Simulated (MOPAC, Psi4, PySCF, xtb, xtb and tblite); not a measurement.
Two geometries of diphenylamine, SMILES c1ccc(Nc2ccccc2)cc1 (C12H11N), singlet, relaxed at GFN2-xTB with one dihedral held; other torsions can differ between them too.

Structure A

```
24

C     -3.6577     0.9808     0.1307
C     -3.4883    -0.1643    -0.6290
C     -2.2967    -0.8629    -0.5804
C     -1.2614    -0.4317     0.2462
C     -1.4418     0.7148     1.0181
C     -2.6316     1.4143     0.9546
N     -0.0640    -1.1502     0.3137
C      1.1892    -0.6505    -0.0100
C      1.4153     0.6901    -0.3192
C      2.6936     1.1326    -0.6015
C      3.7666     0.2581    -0.5843
C      3.5468    -1.0780    -0.2914
C      2.2742    -1.5302    -0.0088
H     -4.5860     1.5298     0.0848
H     -4.2844    -0.5099    -1.2723
H     -2.1654    -1.7563    -1.1756
H     -0.6494     1.0386     1.6758
H     -2.7620     2.3007     1.5580
H     -0.1645    -2.1378     0.1174
H      0.5864     1.3800    -0.3587
H      2.8502     2.1740    -0.8431
H      4.7626     0.6115    -0.8036
H      4.3732    -1.7740    -0.2842
H      2.1068    -2.5748     0.2158
```

Structure B

```
24

C      3.7331     0.9603     0.2423
C      3.5326    -0.1052     1.1045
C      2.3085    -0.7408     1.1545
C      1.2525    -0.3180     0.3434
C      1.4725     0.7334    -0.5472
C      2.7002     1.3658    -0.5862
N      0.0511    -1.0005     0.4138
C     -1.2113    -0.5846     0.0288
C     -1.5848     0.7598     0.0052
C     -2.8667     1.1185    -0.3647
C     -3.8027     0.1548    -0.7012
C     -3.4491    -1.1833    -0.6462
C     -2.1694    -1.5519    -0.2834
H      4.6886     1.4609     0.2077
H      4.3353    -0.4430     1.7437
H      2.1571    -1.5743     1.8269
H      0.6905     1.0336    -1.2271
H      2.8541     2.1786    -1.2812
H      0.1086    -1.9445     0.7668
H     -0.8782     1.5180     0.3046
H     -3.1401     2.1636    -0.3787
H     -4.8017     0.4428    -0.9911
H     -4.1748    -1.9456    -0.8897
H     -1.8980    -2.5980    -0.2391
```

Which is lower in energy at the level Psi4 with B3LYP-D3(BJ)/def2-SVP // GFN2-xTB, and by how much?

B is lower, by 4.37 kJ/mol (dihedral C8–N7–C4–C3: 120° in A, 160° in B).

E(B) − E(A) in kJ/mol at the other levels, on the same two geometries: GFN2-xTB (xtb and tblite) -5.25; B3LYP/def2-SVP // GFN2-xTB (Psi4) -4.74; PBE/def2-SVP // GFN2-xTB (Psi4) -5.90; PBE-D3(BJ)/def2-SVP // GFN2-xTB (Psi4) -5.64; PM7, restricted, heats of formation // GFN2-xTB (MOPAC) -2.28; PM3, restricted, heats of formation // GFN2-xTB (MOPAC) 6.09; GFN1-xTB // GFN2-xTB (xtb) -3.13; restricted B3LYP/6-31G*, spherical d, density fitting // GFN2-xTB (PySCF) -3.75; restricted B3LYP/3-21G, density fitting // GFN2-xTB (PySCF) -8.30; restricted Hartree-Fock/STO-3G // GFN2-xTB (PySCF) 1.27; restricted B3LYP/LANL2DZ, density fitting // GFN2-xTB (PySCF) -7.91.
